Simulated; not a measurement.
Values are calculated unless marked as measured or tabulated.
Task: These are the eigenvalues of the occupied orbitals of an atom or ion with whole-number occupations (eV). Code: a radial shooting solver on a logarithmic mesh with Libxc functionals. Model: scalar-relativistic Kohn-Sham, r2SCAN, spin-polarised, spherical densities, finite nucleus; meta-GGA in the generalised Kohn-Sham scheme; Fermi nuclear charge, rms radius of each element as measured or else 0.836 A^(1/3) + 0.57 fm.

1s down: -141414.6
1s up: -141414.6
2s up: -29086.99
2s down: -29086.83
2p up: -23923.87
2p down: -23923.63
3s up: -9182.472
3s down: -9172.335
3p up: -7763.014
3p down: -7751.948
3d up: -6677.711
3d down: -6669.139
4s up: -3903.829
4s down: -3890.300
4p up: -3408.448
4p down: -3396.346
4d up: -2980.032
4d down: -2967.548
4f up: -2587.219

Which element is it, and in what charge state? The configuration may be excited. Open shells, if any, are filled with parallel spins first.

Result: Z = 99, einsteinium, charge +49: Es49+ in [Kr] 4d10 4f4. The list shows which subshells hold electrons but not how many an open one holds; the 1s level, -5196.9 hartree, gives Z - s = 101.9 by -(Z - s)^2/2, which with screening and relativity narrows Z to a few neighbours, and the depths of the outer levels then fix element, charge and occupations together.

Time and hardware: the calculation behind this needed 0.25 s (wall time) on one thread (processor not recorded).
